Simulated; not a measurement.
Q: The radon ion Rn+, 85 electrons, occupied as [Hg] 6p5. Method: scalar-relativistic Kohn-Sham, PBEsol, spin-polarised, spherical densities, finite nucleus; open shells are filled with parallel spins first (spin-orbit coupling, left out, can overturn this in heavy ions); Fermi nuclear charge, rms radius 5.6915 fm; computed with a radial shooting solver on a logarithmic mesh with Libxc functionals. Some entries of the table are withheld. Estimate them.

| orbital | occ. | eigenvalue (eV) | r(max) (bohr) | <1/r> (bohr^-1) |
|---|---|---|---|---|
| 1s up | 1 | -98528.55 | 0.009131 | 109.2 |
| 1s down | 1 | -98528.53 | 0.009131 | 109.2 |
| 2s up | 1 | -17951.88 | 0.05344 | 25.69 |
| 2s down | 1 | -17951.87 | 0.05344 | 25.69 |
| 2p up | 3 | -15232.95 | 0.04491 | 22.18 |
| 2p down | 3 | -15232.94 | 0.04491 | 22.18 |
| 3s up | 1 | -4409.855 | 0.1508 | 9.512 |
| 3s down | 1 | -4409.840 | 0.1508 | 9.512 |
| 3p up | 3 | -3640.641 | 0.1519 | 8.504 |
| 3p down | 3 | -3640.625 | 0.1519 | 8.504 |
| 3d up | 5 | -2901.407 | 0.1239 | 7.948 |
| 3d down | 5 | -2901.393 | 0.1239 | 7.948 |
| 4s up | 1 | -1058.030 | 0.3376 | 4.122 |
| 4s down | 1 | -1058.008 | 0.3376 | 4.122 |
| 4p up | 3 | -806.0360 | 0.3578 | 3.679 |
| 4p down | 3 | -806.0114 | 0.3578 | 3.679 |
| 4d up | 5 | -528.6224 | 0.3622 | 3.317 |
| 4d down | 5 | -528.5950 | 0.3622 | 3.317 |
| 4f up | 7 | -226.1878 | 0.3206 | 2.951 |
| 4f down | 7 | -226.1578 | 0.3206 | 2.951 |
| 5s up | 1 | -210.8633 | 0.7196 | 1.792 |
| 5s down | 1 | -210.8003 | 0.7196 | 1.792 |
| 5p up | 3 | -137.1786 | 0.8005 | 1.544 |
| 5p down | 3 | -137.1154 | 0.8006 | 1.544 |
| 5d up | 5 | -55.6811 | 0.9351 | 1.221 |
| 5d down | 5 | -55.5542 | 0.9349 | 1.223 |
| 6s up | 1 | -31.0882 | (1) | 0.7042 |
| 6s down | 1 | -30.5207 | (2) | 0.7070 |
| 6p up | 3 | -16.2861 | 2.023 | 0.5434 |
| 6p down | 2 | -15.6443 | 2.020 | 0.5425 |

A: 
(1) 6s up r(max) (bohr): 1.641
(2) 6s down r(max) (bohr): 1.635

The calculation behind this needed 0.29 s of wall time on one thread (processor not recorded).
